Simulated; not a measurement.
Program: an electronic-structure code. Geometries: PBE0-D4/def2-TZVP. ΔE: electronic, gas phase. CBS: MP2 limit from def2 TZ/QZ plus the TZ coupled-cluster correction, frozen cores. This one scheme is used for every species. Functionals use def2-TZVPP. B3LYP here is the variant with VWN-RPA as its local correlation; programs differ in this. HSE06 is defined as in plane-wave codes. One conformer a species, not always the lowest.

`CN(C)[Si]Cl` + H₂O → `O[Si]Cl` + `CNC`  (formal hydrolysis of the Si–N bond)

CCSD(T)/CBS gives -16.7 kJ/mol.

Question: Another level gave -46.9 kJ/mol. Which?
A. B3LYP-D4/def2-TZVPP
B. HF/def2-TZVPP
C. CAM-B3LYP/def2-TZVPP
D. HSE06-D4/def2-TZVPP

Answer: B. HF/def2-TZVPP -46.9, B3LYP-D4 -22.7, CAM-B3LYP -35.6, HSE06-D4 -18.4 kJ/mol.

Largest T1 diagnostic among the species: 0.014.

Leaving LDA and LC-ωPBE aside and taking each functional with its dispersion term where it has one, the values, not all of them listed here, spread over 15.5 kJ/mol, from CAM-B3LYP-D4 to revPBE-D4. LDA lies +11.1 kJ/mol from PBE without D4. In def2-TZVPP, CCSD(T) changes the Hartree–Fock value by +28.1 kJ/mol (the triples alone add +5.2 kJ/mol) and MP2 changes it by +33.5 kJ/mol.

CCSD(T)/CBS has its own doubt, a few kJ/mol and more with outer-core shells, so smaller differences from it don't rank the levels.

Wall times of runs on species here (3 to 11 atoms): revPBE-D4/def2-TZVPP single point (4 runs), 0.2 to 2.7 s each; PBE0-D4/def2-TZVP vibrational analysis (4 runs), 0.8 s to 3.1 min each. They ran on 2 to 4 threads of Arm Neoverse V1 (where recorded). Some hosts were shared, so the times are rough. The program was a development build.
